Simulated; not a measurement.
Values are calculated unless marked as measured or tabulated.
Problem. Species: Hs2+. Configuration: [Rn] 5f14 6d5 7s1. Level of theory: Dirac Kohn-Sham, XLYP, spin-unpolarised, spherical densities, point nucleus; open shells fill j = l - 1/2 first (a radial shooting solver on a logarithmic mesh with Libxc functionals). Some entries of the table are withheld. Estimate them.

orbital  occ.  eigenvalue (hartree)  <r^2> (bohr^2)  r(max) (bohr)
1s1/2       2             -6414.130       0.0001581       0.005743
2s1/2       2             -1280.887        0.002266        0.03694
2p1/2       2                   (1)        0.001494        0.02477
2p3/2       4                   (2)        0.002647        0.03612
3s1/2       2             -339.6933         0.01492         0.1059
3p1/2       2             -321.2582         0.01317        0.09701
3p3/2       4             -243.0652         0.01917         0.1191
3d3/2       4                   (3)         0.01409        0.09031
3d5/2       6                   (4)         0.01562        0.09580
4s1/2       2             -95.23591         0.06738         0.2348
4p1/2       2             -86.64488         0.06599         0.2298
4p3/2       4             -64.70185         0.09057         0.2706
4d3/2       4             -51.98732         0.08661         0.2567
4d5/2       6             -48.32820         0.09372         0.2674
4f5/2       6             -31.60222         0.08153         0.2199
4f7/2       8             -30.54292         0.08469         0.2244
5s1/2       2             -24.10354          0.2652         0.4707
5p1/2       2                   (5)          0.2786         0.4775
5p3/2       4                   (6)          0.3809         0.5558
5d3/2       4              -9.15430          0.4397         0.5785
5d5/2       6              -8.28105          0.4779         0.6014
6s1/2       2              -4.52066           1.171         0.9530
6p1/2       2              -3.29624           1.385          1.013
5f5/2       6              -2.31306          0.7405         0.6646
6p3/2       4              -2.16822           2.071          1.217
5f7/2       8              -2.14818          0.7807         0.6783
6d3/2       4              -0.87324           3.921          1.520
7s1/2       1              -0.86814           7.083          2.242
6d5/2       1              -0.79199           4.461          1.612

Solution. 
(1) 2p1/2 eigenvalue (hartree): -1239.416
(2) 2p3/2 eigenvalue (hartree): -913.4574
(3) 3d3/2 eigenvalue (hartree): -216.6145
(4) 3d5/2 eigenvalue (hartree): -202.7163
(5) 5p1/2 eigenvalue (hartree): -20.41874
(6) 5p3/2 eigenvalue (hartree): -14.33338

Time and hardware: the calculation behind this took 0.23 s on one thread (processor not recorded).
